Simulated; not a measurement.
Basis-set extrapolation for C₂H₉FSi₂, SMILES `C[SiH2][SiH](C)F` (PBE0-D4/def2-TZVP geometry, frozen core, the Gaussian-basis code of the program). Multiplicity 1, RHF reference.

```
                      def2-TZVPP   def2-QZVPP
                 HF  -758.462611  -758.489474
    MP2 correlation    -0.855615    -0.921370
CCSD(T) correlation    -0.948135      not run
```

Energies in hartree. Use E(X) = E(∞) + A·exp(−7.88·√X) for Hartree–Fock and E(X) = E(∞) + B·X^(−2.97) for correlation, with X = 3 and 4, and add CCSD(T) minus MP2 of the smaller set to the MP2 limit.

Problem. What is the CCSD(T) energy at the basis-set limit?

Solution. HF limit: -758.489474 + (-0.026863) × 0.13774 = -758.49317. MP2 limit: -0.921370 + (-0.065755) × 0.74074 = -0.97008. Higher-order term: -0.948135 − (-0.855615) = -0.09252. Total: -759.55577 hartree, 3.95 eV below CCSD(T)/def2-TZVPP.

Wall times of runs on this molecule (14 atoms): PBE0-D4/def2-TZVPP single point, 4.1 s; CCSD(T)/def2-TZVPP single point, 15 min. They ran on 4 threads of Arm Neoverse V2. The hosts were shared with other jobs. The program was a development build.
